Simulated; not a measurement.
Species: CH7OSi2 (charge 0, doublet). It need not be the lowest isomer of its formula. 
Geometry from a B3LYP-D3(BJ)/def2-TZVP optimisation:
```
O
Si 1 1.6391
Si 1 1.6476 2 147.63
H 2 1.4786 1 108.23 3 -174.93
H 2 1.4813 4 109.53 1 120.17
H 2 1.4819 4 109.56 5 119.58
H 3 1.4960 1 108.50 2 51.42
C 3 1.8742 7 110.65 1 -118.68
H 8 1.0907 3 111.26 7 -178.69
H 8 1.0917 9 108.41 3 -121.56
H 8 1.0940 9 108.32 10 -117.52
```
Charge 0, spin multiplicity 2.

Property: atomisation energy (electronic, to ground-state atoms), in eV. Cores are frozen in the correlated levels unless marked. Open shells are spin-unrestricted. Spin-orbit coupling is left out. No relativistic terms. The coupled-cluster limit lacks core correlation, which all-electron functionals hold. CBS marks a two-point X^-3 extrapolation of the correlation energy; Hartree-Fock from the larger set.

| level | program | atomisation energy (eV) | minus last row |
|---|---|---|---|
| HF/cc-pV(T+d)Z | unnamed code | 29.87 | -9.48 |
| PBE0-D4/def2-TZVPD | unnamed code + dftd4 | 38.86 | -0.49 |
| BHLYP/def2-TZVPD | unnamed code | 38.28 | -1.07 |
| LC-wPBE/def2-TZVPD | unnamed code | 38.90 | -0.45 |
| MP2/6-31G | unnamed code | 31.07 | -8.28 |
| MP2/aug-cc-pV(D+d)Z | unnamed code | 36.71 | -2.64 |
| CCSD(T)/CBS(cc-pV(T+d)Z,cc-pV(Q+d)Z) | unnamed code | 39.35 | 0.00 |
